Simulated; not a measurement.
Consider the isomerisation: `[CH3][Al]([OH])[CH2]Cl` → `[AlH2][O]CCCl`.

Calculated with an electronic-structure code (gas phase, PBE0-D4/def2-TZVP geometries, no zero-point term in ΔE). CCSD(T)/CBS adds triple-zeta CCSD(T) − MP2 to the extrapolated MP2 energy (def2 sets, frozen cores). DFT in def2-TZVPP. One conformer a species, not always the lowest. Close contacts that the SMILES don't draw, and that count in the energies: Cl···Al 2.60 Å in `[CH3][Al]([OH])[CH2]Cl`.

`[CH3][Al]([OH])[CH2]Cl`:

```xyz
11

C     0.845   -0.094    1.504
Al    0.260    0.138   -0.336
O     1.101    1.064   -1.487
C    -1.346   -0.716   -1.043
Cl   -2.281    0.688   -0.301
H     1.151    0.855    1.955
H     0.051   -0.516    2.125
H     1.705   -0.769    1.562
H     1.821    1.651   -1.267
H    -1.548   -0.681   -2.111
H    -1.761   -1.620   -0.603
```

`[AlH2][O]CCCl`:

```xyz
11

Al    0.981   -2.097   -0.093
O     0.314   -0.689    0.568
C     0.292    0.648    0.165
C    -1.148    1.107    0.063
Cl   -1.214    2.826   -0.391
H     1.756   -1.984   -1.469
H     0.760   -3.418    0.735
H     0.812    1.267    0.905
H     0.791    0.800   -0.801
H    -1.657    0.994    1.019
H    -1.686    0.545   -0.700
```

CCSD(T)/CBS gives +130.8 kJ/mol.

Question: Another level gave +128.4 kJ/mol. Which?
A. CCSD/def2-TZVPP
B. r2SCAN-D4/def2-TZVPP
C. PBE0/def2-TZVPP
D. HF/def2-TZVPP

Answer: C. PBE0 128.4, r2SCAN-D4 137.0, CCSD/def2-TZVPP 122.9, HF/def2-TZVPP 99.1 kJ/mol.

Largest T1 diagnostic among the species: 0.011.

In def2-TZVPP, CCSD(T) changes the Hartree–Fock value by +27.0 kJ/mol (the triples alone add +3.2 kJ/mol) and MP2 changes it by +34.5 kJ/mol.

CCSD(T)/CBS has its own doubt, a few kJ/mol and more with outer-core shells, so smaller differences from it don't rank the levels.

Wall times of runs on species here (11 atoms): PBE0-D4/def2-TZVPP single point (2 runs), 2.2 to 4.4 s each; r2SCAN-D4/def2-TZVPP single point (2 runs), 2.7 to 6 s each; PBE0-D4/def2-TZVP relaxation (2 runs), 28 to 54 s each; CCSD(T)/def2-TZVPP single point (2 runs), 70 s to 3.2 min each; PBE0-D4/def2-TZVP vibrational analysis, 3.1 min. They ran on 4 threads of Arm Neoverse V1 or Intel Xeon Platinum 8488C. The hosts were shared, so the times are rough. The program was a development build.
